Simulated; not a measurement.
Mc I, configuration [Rn] 5f14 6d8 7s2 7p3 6f2 (a chosen configuration; the ground configuration is not known).

Calculated with a radial shooting solver on a logarithmic mesh with Libxc functionals: Dirac Kohn-Sham, LDA (Slater exchange, Perdew-Wang correlation), spin-unpolarised, spherical densities, finite nucleus; open shells fill j = l - 1/2 first; Fermi nuclear charge, rms radius 6.1 fm (estimated from 0.836 A^(1/3) + 0.57 fm).

Energy parts (hartree):
| part | energy |
|---|---|
| total | -50953.2682 |
| kinetic | 75079.3463 |
| electron-nucleus | -143220.3710 |
| Hartree | 17905.0441 |
| exchange-correlation | -717.2876 |

Orbitals (lengths in bohr, moments of r in powers of bohr):
| orbital | occ. | eigenvalue (hartree) | <r^2> | small-component weight |
|---|---|---|---|---|
| 1s1/2 | 2 | -7561.646 | 0.0001281 | 2.20e-01 |
| 2s1/2 | 2 | -1557.702 | 0.001807 | 5.48e-02 |
| 2p1/2 | 2 | -1523.499 | 0.001142 | 5.58e-02 |
| 2p3/2 | 4 | -1059.211 | 0.002288 | 4.11e-02 |
| 3s1/2 | 2 | -420.5867 | 0.01204 | 1.93e-02 |
| 3p1/2 | 2 | -402.6677 | 0.01042 | 1.95e-02 |
| 3p3/2 | 4 | -289.8913 | 0.01639 | 1.51e-02 |
| 3d3/2 | 4 | -260.5982 | 0.01195 | 1.50e-02 |
| 3d5/2 | 6 | -242.0127 | 0.01345 | 1.41e-02 |
| 4s1/2 | 2 | -122.2956 | 0.05414 | 7.58e-03 |
| 4p1/2 | 2 | -113.2553 | 0.05213 | 7.54e-03 |
| 4p3/2 | 4 | -80.82921 | 0.07602 | 5.84e-03 |
| 4d3/2 | 4 | -66.50096 | 0.07175 | 5.61e-03 |
| 4d5/2 | 6 | -61.42649 | 0.07841 | 5.27e-03 |
| 4f5/2 | 6 | -42.64809 | 0.06646 | 4.92e-03 |
| 4f7/2 | 8 | -41.14124 | 0.06935 | 4.78e-03 |
| 5s1/2 | 2 | -33.17377 | 0.2070 | 2.93e-03 |
| 5p1/2 | 2 | -29.02758 | 0.2129 | 2.83e-03 |
| 5p3/2 | 4 | -19.51725 | 0.3064 | 2.13e-03 |
| 5d3/2 | 4 | -13.41497 | 0.3412 | 1.89e-03 |
| 5d5/2 | 6 | -12.09624 | 0.3731 | 1.75e-03 |
| 6s1/2 | 2 | -7.03040 | 0.8292 | 9.15e-04 |
| 6p1/2 | 2 | -5.46220 | 0.9274 | 8.22e-04 |
| 5f5/2 | 6 | -4.82894 | 0.4879 | 1.32e-03 |
| 5f7/2 | 8 | -4.53604 | 0.5110 | 1.27e-03 |
| 6p3/2 | 4 | -3.31544 | 1.416 | 5.55e-04 |
| 6d3/2 | 4 | -1.44116 | 2.136 | 3.70e-04 |
| 6d5/2 | 4 | -1.24320 | 2.415 | 3.28e-04 |
| 7s1/2 | 2 | -1.11307 | 4.242 | 1.90e-04 |
| 7p1/2 | 2 | -0.71336 | 5.611 | 1.42e-04 |
| 7p3/2 | 1 | -0.42510 | 9.398 | 8.33e-05 |
| 6f5/2 | 2 | -0.01961 | 107.9 | 7.32e-06 |
| 6f7/2 | 0 | -0.01912 | 112.5 | 6.45e-06 |

The highest occupied level is 6f5/2 at -0.534 eV. Summed over all electrons, <r^2> = 287.4 bohr^2, which gives a Langevin (diamagnetic) susceptibility term of -228 x 10^-6 cm^3/mol. The density falls to 0.001 e/bohr^3 at r = 4.52 bohr.

Cost: the calculation behind this took 0.27 s of wall time on one thread (processor not recorded).
